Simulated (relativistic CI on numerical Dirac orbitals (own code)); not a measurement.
## O²⁺ to Lv²⁺: a trend down a group

These numbers are calculated, not measured: Dirac-Coulomb-Breit CI, orbitals from a KLI potential per configuration, model QED (radiative potential, 1s self-energy scaled to tabulated hydrogen-like ionisation energies), unscaled Slater integrals (own radial code, finite nucleus).

Each species is treated in one configuration, given outside its closed core. Radial values are for the open shell of highest l, unscaled and averaged over j; ζ includes the Breit term. Labels give the leading LS character, summed over repeated terms.

```tsv
Ion	Configuration	Its lowest level	LS weight (%)	Next level	E (cm⁻¹)	ζ (cm⁻¹)	⟨r⟩ (bohr)	⟨r²⟩ (bohr²)
O²⁺	2p2	3P_0	100	3P_1	113.69	216.7	0.9982	1.239
S²⁺	3p2	3P_0	100	3P_1	299.23	554.9	1.781	3.689
Se²⁺	4p2	3P_0	99	3P_1	1643.9	2538	2.011	4.627
Te²⁺	5p2	3P_0	95	3P_1	4383.5	5439	2.373	6.363
Po²⁺	6p2	3P_0	83	3P_1	18768	17070	2.497	7.026
Lv²⁺	7p2	3P_0	73	3P_1	61470	47640	2.641	7.906
```

With one configuration, terms of near-neutral atoms and ions can be 10 to 25 % off, and close levels can change places.

ζ grows 220-fold down the group, which carries the coupling from LS towards jj.

Time and hardware: 6 timed runs behind this needed 0.04 to 0.15 s of wall time each (median 0.07 s), on one thread (processor not recorded).
